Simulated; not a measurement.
`CO[Si](F)(Cl)Cl` → `[CH3]`• + `[O][Si](F)(Cl)Cl`• at 700 K and 1 bar (homolysis of the C–O bond).

Computed with an electronic-structure code on PBE0-D4/def2-TZVP structures; ΔE is electronic, products minus reactants. CCSD(T)/CBS adds triple-zeta CCSD(T) − MP2 to the extrapolated MP2 energy (def2 sets, frozen cores). This one scheme is used for every species. Open shells (•) are unrestricted, without spin–orbit coupling. One conformer a species, not always the lowest.

| species | CCSD(T)/CBS energy (Eh) | H − E (kJ/mol) | S (J/(mol·K)) |
| --- | --- | --- | --- |
| `CO[Si](F)(Cl)Cl` | -1423.67729 | 209.0 | 494.2 |
| `[CH3]`• | -39.78218 | 106.9 | 232.5 |
| `[O][Si](F)(Cl)Cl`• | -1383.72661 | 80.9 | 431.4 |

H − E and S are ideal-gas, rigid-rotor, harmonic terms from PBE0-D4/def2-TZVP, for one conformer and one mirror image of each species, with the whole ground term of open shells counted as degenerate. 1 Eh = 2625.50 kJ/mol, R = 8.31446 J/(mol·K).

Question: By hand: ΔE, ΔH, ΔS and ΔG.

Answer: ΔE = (-39.78218) + (-1383.72661) − (-1423.67729) = 0.16850 Eh = 442.4 kJ/mol. Δ(H − E) = 106.9 + 80.9 − 209.0 = -21.2, so ΔH = 421.2 kJ/mol. ΔS = 232.5 + 431.4 − 494.2 = 169.7 J/(mol·K). ΔG = 421.2 − 700 × (169.7)/1000 = 302.4 kJ/mol.

Question: By hand: the equilibrium constant, and the temperature at which ΔG would vanish if ΔH and ΔS stayed fixed.

Answer: log₁₀ K = −ΔG/(RT ln 10) = -22.6. ΔG = 0 at ΔH/ΔS = 2482 K.

The number of gas molecules changes by +1, which sets the sign of ΔS. A doubt of 5 kJ/mol in ΔE shifts log₁₀ K by 0.4 here. Other conformers and mirror images would add mixing entropy, several J/(mol·K) or more a flexible species. Modes under 60 cm⁻¹, often nearly free rotors, make the harmonic entropy too high. These are equilibria of isolated gas molecules and say nothing of rates. Largest T1 diagnostic: 0.013 (customary marks: 0.02 for closed shells, 0.045 for open ones).

Wall times of runs on species here (4 to 9 atoms): PBE0-D4/def2-TZVP relaxation (3 runs), 1.4 to 66 s each; PBE0-D4/def2-TZVP vibrational analysis (3 runs), 3.1 s to 1.7 min each. They ran on 2 to 4 threads of Arm Neoverse V2 (where recorded). Some hosts were shared, and the program was a development build.
